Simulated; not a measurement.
Harmonic frequencies (cm⁻¹) at PBE0-D4/def2-TZVP from the program: 330, 694, 825, 1086, 1329, 2686.

Which molecule is it?
A. `FB(Cl)O[SiH3]`
B. `FB(F)[SeH]`
C. `[SiH3]B(Cl)Cl`
D. `FBBr`

D.

Wall-clock times of runs on species here: PBE0-D4/def2-TZVP vibrational analysis (4 runs), 52 s to 3.7 min each. They ran on 2 to 4 threads of Arm Neoverse V1 (where recorded). Some shared hosts; development build.
